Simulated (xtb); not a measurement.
xtb input (GFN-FF):

```bash
xtb mol.xyz --gfnff --opt tight --chrg 0 --uhf 0
```
mol.xyz:
```
11

C     -1.95978446    -0.36524664    -0.65455710
C     -0.98150458    -0.06848498     0.18115754
F     -1.13887805     0.94419210     1.07339921
C      0.36735416    -0.69404615     0.28983652
C      1.47529229     0.23971068    -0.16856234
O      2.40048314    -0.11585815    -0.84640123
H     -1.83321235    -1.16215141    -1.37126673
H     -2.89412056     0.17637665    -0.63334091
H      0.42220900    -1.61484515    -0.28761002
H      0.56052781    -0.93139823     1.34336290
H      1.38248915     1.28955711     0.17222401
```

Output:

```
           -------------------------------------------------
          |                Calculation Setup                |
           -------------------------------------------------

          ==================== Thresholds ====================
          CN  :   150.00000
          rep :   500.00000
          disp:  2500.00000
          HB1 :   250.00000
          HB2 :   450.00000

          Pauling EN used:
          Z : 1  EN :  2.20
          Z : 6  EN :  2.55
          Z : 8  EN :  3.44
          Z : 9  EN :  3.98
          electric field strengths (au): 0.000

           -------------------------------------------------
          |           Force Field Initialization            |
           -------------------------------------------------

          distances ...
          ----------------------------------------
          generating topology and atomic info file ...
          pair mat ...
          computing topology distances matrix with Floyd-Warshall algo ...
          making topology EEQ charges ...
          #fragments for EEQ constrain: 1
          ----------------------------------------
          generating topology and atomic info file ...
          pair mat ...
          computing topology distances matrix with Floyd-Warshall algo ...
          making topology EEQ charges ...
          #fragments for EEQ constrain: 1
          rings ...
          # BATM   52
          # H in HB   5
          doing iterative Hueckel for 2 subsystem(s) ...

  atom   neighbors  erfCN metchar sp-hybrid imet pi  qest     coordinates
    1  C       3    2.79   0.00         2    0    1  -0.039   -3.703456   -0.690216   -1.236934
    2  C       3    2.79   0.00         2    0    1   0.112   -1.854775   -0.129418    0.342338
    3  F       1    0.98   0.00         0    0    1  -0.258   -2.152168    1.784264    2.028431
    4  C       4    3.49   0.00         3    0    0  -0.030    0.694199   -1.311557    0.547712
    5  C       3    2.78   0.00         2    0    1   0.114    2.787898    0.452988   -0.318537
    6  O       1    0.98   0.00         2    0    1  -0.356    4.536256   -0.218940   -1.599467
    7  H       1    0.97   0.00         0    0    0   0.092   -3.464269   -2.196148   -2.591319
    8  H       1    0.97   0.00         0    0    0   0.092   -5.469095    0.333304   -1.196841
    9  H       1    0.97   0.00         0    0    0   0.091    0.797859   -3.051615   -0.543504
   10  H       1    0.97   0.00         0    0    0   0.091    1.059244   -1.760088    2.538588
   11  H       1    0.97   0.01         0    0    0   0.090    2.612526    2.436910    0.325456

          #atoms :   11
          #bonds :   10
          #angl  :   15
          #tors  :   19
          #nmol  :   1
          #optfrag :   1
           -------------------------------------------------
[...]
C           -1.62880567973875       -0.21215303974393       -0.78911087333914
C           -1.05287264006567       -0.20715440416309        0.39736388547432
F           -1.76238460622381        0.11682357980676        1.50072242409952
C            0.37801941814857       -0.55984435746921        0.57552991425397
C            1.25325033973607        0.12075505708112       -0.41392146997952
O            1.17220233228924       -0.05287070185192       -1.59180022845802
H           -1.06477033323818       -0.43890996918990       -1.67186941827246
H           -2.66152235001046        0.04953716760876       -0.88878901645428
H            0.49403407792731       -1.64233667344323        0.46736662168364
H            0.67708740966483       -0.31442429090273        1.59948865202373
H            1.99661758151070        0.83838346226836       -0.08673864103171

 Bond Distances (Angstroems)
 ---------------------------
C1-C2=1.3189         C1-H7=1.0718         C1-H8=1.0700         C2-C1=1.3189         C2-F3=1.3512         C2-C4=1.4844
F3-C2=1.3512         C4-C2=1.4844         C4-C5=1.4860         C4-H9=1.0941         C4-H10=1.0946        C5-C4=1.4860
C5-O6=1.1934         C5-H11=1.0838        O6-C5=1.1934         H7-C1=1.0718         H8-C1=1.0700         H9-C4=1.0941
H10-C4=1.0946        H11-C5=1.0838
 C  H  Rav=1.0829 sigma=0.0105  Rmin=1.0700  Rmax=1.0946     5
 C  C  Rav=1.4298 sigma=0.0784  Rmin=1.3189  Rmax=1.4860     3
 O  C  Rav=1.1934 sigma=0.0000  Rmin=1.1934  Rmax=1.1934     1
 F  C  Rav=1.3512 sigma=0.0000  Rmin=1.3512  Rmax=1.3512     1

 selected bond angles (degree)
 --------------------
H7-C1-C2=120.79                H8-C1-C2=120.29                H8-C1-H7=118.88                F3-C2-C1=120.41
C4-C2-C1=121.87                C4-C2-F3=117.72                C5-C4-C2=112.27                H9-C4-C2=108.99
H9-C4-C5=108.96                H10-C4-C2=108.81               H10-C4-C5=111.05               H10-C4-H9=106.58
O6-C5-C4=123.41                H11-C5-C4=120.41               H11-C5-O6=116.16

 selected dihedral angles (degree)
 ---------------------------------
F3-C2-C1-H7=178.11            F3-C2-C1-H8=  0.58            C4-C2-C1-H7=357.74            C4-C2-C1-H8=180.20
C5-C4-C2-C1= 46.58            C5-C4-C2-F3=226.21            H9-C4-C2-C1=285.77            H9-C4-C2-F3=105.40
H10-C4-C2-C1=169.92           H10-C4-C2-F3=349.55           O6-C5-C4-C2=297.61            O6-C5-C4-H9= 58.44
O6-C5-C4-H10=175.54           H11-C5-C4-C2=115.87           H11-C5-C4-H9=236.70           H11-C5-C4-H10=353.80
           -------------------------------------------------
          |                Final Singlepoint                |
           -------------------------------------------------
         :::::::::::::::::::::::::::::::::::::::::::::::::::::
         ::                     SUMMARY                     ::
         :::::::::::::::::::::::::::::::::::::::::::::::::::::
         :: total energy              -1.841223595525 Eh    ::
         :: gradient norm              0.000476361906 Eh/a0 ::
         ::.................................................::
         :: bond energy               -1.861712716840 Eh    ::
         :: angle energy               0.000835651548 Eh    ::
         :: torsion energy             0.001190467008 Eh    ::
         :: repulsion energy           0.116195434692 Eh    ::
         :: electrostat energy        -0.091915760551 Eh    ::
         :: dispersion energy         -0.004694082593 Eh    ::
         :: HB energy                 -0.000008049203 Eh    ::
         :: XB energy                  0.000000000000 Eh    ::
         :: bonded atm energy         -0.001114539587 Eh    ::
         :: external energy            0.000000000000 Eh    ::
         :: add. restraining           0.000000000000 Eh    ::
         :: total charge              -0.000000000000 e     ::
         :::::::::::::::::::::::::::::::::::::::::::::::::::::

           -------------------------------------------------
          |                Property Printout                |
           -------------------------------------------------

molecular dipole:
                 x           y           z       tot (Debye)
 q only:       -0.042      -0.277       0.281       1.008
           -------------------------------------------------
          |                Geometry Summary                 |
           -------------------------------------------------

      molecular mass/u    :       88.0804554
   center of mass at/Å    :       -0.3168367      -0.1187112      -0.0034720
  moments of inertia/u·Å² :        0.6399506E+02   0.2076367E+03   0.2560875E+03
rotational constants/cm⁻¹ :        0.2634209E+00   0.8118810E-01   0.6582762E-01

 * 9 selected distances

     #   Z          #   Z                                           value/Å
Note: The following floating-point exceptions are signalling: IEEE_UNDERFLOW_FLAG IEEE_DENORMAL
normal termination of xtb
     1   6 C        2   6 C                                       1.3188808
     2   6 C        4   6 C                                       1.4844480
     4   6 C        5   6 C                                       1.4860213 (max)
     5   6 C        6   8 O                                       1.1933622
     1   6 C        7   1 H                                       1.0718290
     1   6 C        8   1 H                                       1.0700100 (min)
     4   6 C        9   1 H                                       1.0940514
     4   6 C       10   1 H                                       1.0946070
     5   6 C       11   1 H                                       1.0838054

 * 3 distinct bonds (by element types)

   Z      Z             #   av. dist./Å        max./Å        min./Å
   1 H    6 C           5     1.0828606     1.0946070     1.0700100
   6 C    6 C           3     1.4297833     1.4860213     1.3188808
   6 C    8 O           1     1.1933622     1.1933622     1.1933622

optimized geometry written to: xtbopt.xyz

           -------------------------------------------------
          | TOTAL ENERGY               -1.841223595525 Eh   |
          | GRADIENT NORM               0.000476361906 Eh/α |
           -------------------------------------------------
########################################################################
[WARNING] Runtime exception occurred
-1- gfnff_setup: Could not read topology file.
########################################################################

------------------------------------------------------------------------
------------------------------------------------------------------------
 total:
 SCF:
 ANC optimizer:
```
